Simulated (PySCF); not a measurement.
Isomers of C5H7ClO2Si.

All values: PBE0/pcSseg-1 (PySCF) at GFN2-xTB geometries, gas phase, one conformer each.

Question: Rank by HOMO energy, highest first.
A. `[O:1]=[C:2]([OH:3])[C@H:4]1[CH:5]=[C:6]1[SiH2:7][CH2:8][Cl:9]` with O1–C2–O3–H -2°, O1–C2–C4–C5 -33°, C5–C6–Si7–C8 118°, C6–Si7–C8–Cl9 66°
B. `[CH3:1][O:2][C:3](=[O:4])[C:5]#[C:6][CH2:7][SiH2:8][Cl:9]` with C1–O2–C3–O4 -1°, C6–C7–Si8–Cl9 59°
C. `[O:1]=[C:2]1[CH2:3][CH:4]=[CH:5][O:6][C@@H:7]1[SiH2:8][Cl:9]` with O6–C7–Si8–Cl9 -64°, O1–C2–C3–C4 160°, C2–C3–C4–C5 13°, C4–C5–O6–C7 -1°, C5–O6–C7–Si8 110°

Answer: C (-6.63 eV), A (-7.70 eV), B (-7.88 eV).

Question: Rank by LUMO energy, highest first.
A. `[CH3:1][C:2](=[O:3])[O:4][C:5]1=[CH:6][SiH2:7][C@H:8]1[Cl:9]` with C1–C2–O4–C5 -178°, C2–O4–C5–C6 1°
B. `[O:1]=[C:2]1[CH2:3][CH:4]=[CH:5][O:6][C@@H:7]1[SiH2:8][Cl:9]` with O6–C7–Si8–Cl9 -64°, O1–C2–C3–C4 160°, C2–C3–C4–C5 13°, C4–C5–O6–C7 -1°, C5–O6–C7–Si8 110°
C. `[O:1]=[C:2]1[CH2:3][CH:4]=[CH:5][O:6][Si@@H:7]1[CH2:8][Cl:9]` with O6–Si7–C8–Cl9 -67°, O1–C2–C3–C4 140°, C2–C3–C4–C5 32°, C4–C5–O6–Si7 -18°, C5–O6–Si7–C8 124°
D. `[O:1]=[CH:2][O:3][C@H:4]1[CH:5]=[C:6]1[SiH2:7][CH2:8][Cl:9]` with O1–C2–O3–C4 -2°, C2–O3–C4–C5 -81°, C5–C6–Si7–C8 -76°, C6–Si7–C8–Cl9 -58°
E. `[O:1]=[C:2]=[C:3]([CH:4]=[O:5])[C@H:6]([SiH3:7])[CH2:8][Cl:9]` with C2–C3–C4–O5 178°, C2–C3–C6–Si7 -165°, C3–C6–C8–Cl9 -59°

Answer: D (-0.74 eV), A (-0.86 eV), B (-1.04 eV), C (-1.44 eV), E (-2.02 eV).

Question: Rank by dipole moment, highest first.
A. `[O:1]=[C:2]1[CH2:3][CH:4]=[CH:5][O:6][Si@@H:7]1[CH2:8][Cl:9]` with O6–Si7–C8–Cl9 -67°, O1–C2–C3–C4 140°, C2–C3–C4–C5 32°, C4–C5–O6–Si7 -18°, C5–O6–Si7–C8 124°
B. `[O:1]=[C:2]=[C:3]([CH:4]=[O:5])[C@H:6]([SiH3:7])[CH2:8][Cl:9]` with C2–C3–C4–O5 178°, C2–C3–C6–Si7 -165°, C3–C6–C8–Cl9 -59°
C. `[O:1]=[C:2]1[CH2:3][CH:4]=[CH:5][O:6][C@@H:7]1[SiH2:8][Cl:9]` with O6–C7–Si8–Cl9 -64°, O1–C2–C3–C4 160°, C2–C3–C4–C5 13°, C4–C5–O6–C7 -1°, C5–O6–C7–Si8 110°
D. `[O:1]=[CH:2][O:3][C@H:4]1[CH:5]=[C:6]1[SiH2:7][CH2:8][Cl:9]` with O1–C2–O3–C4 -2°, C2–O3–C4–C5 -81°, C5–C6–Si7–C8 -76°, C6–Si7–C8–Cl9 -58°
E. `[O:1]=[C:2]([OH:3])[C@H:4]1[CH:5]=[C:6]1[SiH2:7][CH2:8][Cl:9]` with O1–C2–O3–H -2°, O1–C2–C4–C5 -33°, C5–C6–Si7–C8 118°, C6–Si7–C8–Cl9 66°
F. `[CH3:1][O:2][C:3](=[O:4])[C:5]#[C:6][CH2:7][SiH2:8][Cl:9]` with C1–O2–C3–O4 -1°, C6–C7–Si8–Cl9 59°

Answer: F (3.35 D), D (1.98 D), A (1.83 D), E (1.61 D), C (1.45 D), B (1.17 D).

All values together:

```csv
SMILES,μ (D),HOMO (eV),LUMO (eV),lowest IAO charge (e),highest IAO charge (e),lowest Hirshfeld charge (e),highest Hirshfeld charge (e)
O=C(O)[C@H]1C=C1[SiH2]CCl,1.61,-7.70,-0.91,-0.526 (C),+0.787 (Si),-0.282 (O),+0.356 (Si)
O=C1CC=CO[Si@@H]1CCl,1.83,-6.73,-1.44,-0.599 (O),+1.091 (Si),-0.222 (O),+0.423 (Si)
COC(=O)C#CC[SiH2]Cl,3.35,-7.88,-1.06,-0.563 (C),+0.833 (Si),-0.252 (O),+0.368 (Si)
O=C=C(C=O)[C@H]([SiH3])CCl,1.17,-7.78,-2.02,-0.411 (O),+0.630 (Si),-0.174 (O),+0.280 (Si)
O=C1CC=CO[C@@H]1[SiH2]Cl,1.45,-6.63,-1.04,-0.423 (O),+0.818 (Si),-0.237 (O),+0.353 (Si)
O=CO[C@H]1C=C1[SiH2]CCl,1.98,-7.73,-0.74,-0.536 (C),+0.800 (Si),-0.213 (O),+0.330 (Si)
CC(=O)OC1=C[SiH2][C@H]1Cl,1.34,-7.69,-0.86,-0.477 (C),+0.772 (Si),-0.232 (O),+0.350 (Si)
```

Conformers: `[O:1]=[C:2]([OH:3])[C@H:4]1[CH:5]=[C:6]1[SiH2:7][CH2:8][Cl:9]` with O1–C2–O3–H -2°, O1–C2–C4–C5 -33°, C5–C6–Si7–C8 118°, C6–Si7–C8–Cl9 66°; `[O:1]=[C:2]1[CH2:3][CH:4]=[CH:5][O:6][Si@@H:7]1[CH2:8][Cl:9]` with O6–Si7–C8–Cl9 -67°, O1–C2–C3–C4 140°, C2–C3–C4–C5 32°, C4–C5–O6–Si7 -18°, C5–O6–Si7–C8 124°; `[CH3:1][O:2][C:3](=[O:4])[C:5]#[C:6][CH2:7][SiH2:8][Cl:9]` with C1–O2–C3–O4 -1°, C6–C7–Si8–Cl9 59°; `[O:1]=[C:2]=[C:3]([CH:4]=[O:5])[C@H:6]([SiH3:7])[CH2:8][Cl:9]` with C2–C3–C4–O5 178°, C2–C3–C6–Si7 -165°, C3–C6–C8–Cl9 -59°; `[O:1]=[C:2]1[CH2:3][CH:4]=[CH:5][O:6][C@@H:7]1[SiH2:8][Cl:9]` with O6–C7–Si8–Cl9 -64°, O1–C2–C3–C4 160°, C2–C3–C4–C5 13°, C4–C5–O6–C7 -1°, C5–O6–C7–Si8 110°; `[O:1]=[CH:2][O:3][C@H:4]1[CH:5]=[C:6]1[SiH2:7][CH2:8][Cl:9]` with O1–C2–O3–C4 -2°, C2–O3–C4–C5 -81°, C5–C6–Si7–C8 -76°, C6–Si7–C8–Cl9 -58°; `[CH3:1][C:2](=[O:3])[O:4][C:5]1=[CH:6][SiH2:7][C@H:8]1[Cl:9]` with C1–C2–O4–C5 -178°, C2–O4–C5–C6 1°.

Run times: 7 timed runs behind this (PBE0/pcSseg-1 NMR shielding; inputs of 16 atoms) needed 39 to 83 s of wall time each (median 68 s), on one thread of various Arm Neoverse and Intel Xeon processors. The hosts were shared, so the times are rough.
